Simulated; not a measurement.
Consider the ligand exchange at the In–O bond: `[F][In-]1([Cl])[O]C=CC=[O+]1` + HCl → `[F][In]([Cl])[Cl]` + `O=C/C=C\O`.

Isolated molecules relaxed with PBE0-D4/def2-TZVP; ΔE leaves out vibrations. CCSD(T)/CBS adds triple-zeta CCSD(T) − MP2 to the extrapolated MP2 energy (def2 sets, frozen cores). This one scheme is used for every species. def2 core potentials past Kr. For In outer-core shells are correlated without core-valence functions, which leaves a few kJ/mol of doubt a bond. Each species was taken in one conformer, which may not be the lowest.

```tsv
species	CCSD(T)/CBS(def2) energy (Eh)
`[F][In-]1([Cl])[O]C=CC=[O+]1`	-1015.80509
HCl	-460.38127
`[F][In]([Cl])[Cl]`	-1209.28900
`O=C/C=C\O`	-266.88308
```

Work out ΔE.

ΔE = (-1209.28900) + (-266.88308) − (-1015.80509) − (-460.38127) = 0.01428 Eh = +37.5 kJ/mol.

What do rigid-rotor, harmonic-oscillator terms from PBE0-D4/def2-TZVP frequencies (298.15 K, 1 bar) make of the CCSD(T)/CBS value? (Estimate.)

The program gave: ΔZPE = +11.0 kJ/mol, ΔH = +44.7 kJ/mol, ΔS = 24 J/(mol·K), ΔG = +37.6 kJ/mol. Modes under 50 cm⁻¹ make the entropy rough.

Largest T1 diagnostic among the species: 0.018.

The D4 term adds +10.5 kJ/mol with B3LYP and +6.1 kJ/mol with PBE0; it sums over pairs of atoms, weighted by their polarisabilities, and B3LYP, whose exchange is more repulsive, gets the larger term. Leaving LDA and LC-ωPBE aside and taking each functional with its dispersion term where it has one, the values, not all of them listed here, spread over 24.5 kJ/mol, from PBE-D4 to BHLYP-D4. LDA lies +5.1 kJ/mol from PBE without D4. In def2-TZVPP, CCSD(T) changes the Hartree–Fock value by −3.1 kJ/mol (the triples alone add −0.5 kJ/mol) and MP2 changes it by −7.0 kJ/mol.

B3LYP here is the variant with VWN-RPA as its local correlation; programs differ in this.

Wall times of runs on species here (2 to 11 atoms): PBE-D4/def2-TZVPP single point (4 runs), 0.25 to 9.5 s each on 2 threads, plus one NVIDIA H100 GPU for one of the runs; PBE0-D4/def2-TZVP vibrational analysis (4 runs), 1.5 s to 2.3 min each on 2 threads, plus one NVIDIA H100 GPU for one of the runs. The processor was AMD EPYC 7R13 (where recorded). Some hosts and some GPUs were shared with other jobs. The program was a development build.
